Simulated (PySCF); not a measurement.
**Dipole moment and polarisability of B(CNMe)H3**

B(CNMe)H3, C2H6BN.
Cartesian coordinates in Å at the PBE0-D3(BJ)/def2-SVP level; atoms count from 1:
```
atom  x, y, z in Å
B1     0.0003    0.0058   -2.0782
C2     0.0006    0.0009   -0.5383
N3     0.0016   -0.0027    0.6253
C4    -0.0003   -0.0056    2.0299
H5    -1.0342   -0.0166    2.4048
H6     0.5069    0.8936    2.4089
H7     0.5245   -0.8962    2.4052
H8     1.1765    0.0085   -2.4193
H9    -0.5893    1.0248   -2.4158
H10   -0.5866   -1.0125   -2.4226
```

Level: wB97X-D/def2-SVPD (PySCF), static field, nuclei fixed, core orbitals frozen in the response. The polarisability tensor in these axes (au):

```
x   42.11  0.00  0.00
y    0.00 42.10 -0.11
z    0.00 -0.11 79.71
```

**Question.** Diagonalise the tensor; give its mean and Δα, where Δα² is half the sum of the squared differences of the eigenvalues.

**Answer.** Principal values 42.10, 42.11 and 79.71 au; mean 54.64 au = 8.10 Å³ = 9.01 × 10⁻⁴⁰ C²·m²/J; Δα = 37.61 au (69 % of the mean).

**Question.** What is the dipole moment, and where does it point?

**Answer.** (0.00, -0.02, 6.48) D, 6.48 D in size, pointing from the negative to the positive side. Measured along this direction, the outermost atoms are H10, H8 and H9 at the negative end and H7, H6 and H5 at the positive end.

**Question.** Refractivity n − 1 of an ideal gas of it at 500 K and 1 atm, from the electronic α?

**Answer.** N = p/kT = 1.4678 × 10¹⁹ cm⁻³, so n − 1 = 2π × N × 8.10 × 10⁻²⁴ cm³ = 747 × 10⁻⁶ at long wavelengths, for an ideal gas.

**Question.** Estimate the molar refractivity from the static electronic polarisability.

**Answer.** Lorentz–Lorenz: R = (4π/3)N_A α = 2.5225 cm³/(mol·Å³) × 8.10 Å³ = 20.4 cm³/mol, in the limit of long wavelengths.

**Question.** Form Σ f/ω² (atomic units) for the 10 lowest TDDFT singlets, given as eV and f, and set it beside the mean polarisability, which is this sum over all singlets: 6.41, 0.0000; 6.64, 0.0198; 6.64, 0.0198; 7.88, 0.0544; 7.88, 0.0527; 7.90, 0.9670; 8.65, 0.0000; 8.75, 0.0358; 8.75, 0.0362; 8.89, 0.0308.

**Answer.** They add up to 14.40 au, 26.4 % of the 54.64 au; the largest single term is 11.47 au, from the state at 7.90 eV. Terms in order: 0.00, 0.33, 0.33, 0.65, 0.63, 11.47, 0.00, 0.35, 0.35, 0.29 au. Higher excitations give the rest. The strengths listed sum to 1.216.

**Question.** In a dilute gas of rigid molecules at 273 K, how does the orientational term μ²/3kT compare with the electronic polarisability?

**Answer.** In Gaussian units μ²/3kT = 371.03 Å³ against 8.10 Å³, a ratio of 45.82; the Debye molar polarisation (4π/3)N_A(α + μ²/3kT) is 956.4 cm³/mol, leaving out the vibrational part.

Isolated species at its PBE0-D3(BJ)/def2-SVP geometry, gas phase.

The TDDFT wB97X-D/def2-SVPD run behind this (10 atoms in its input) took 21 s on one thread (processor not recorded).
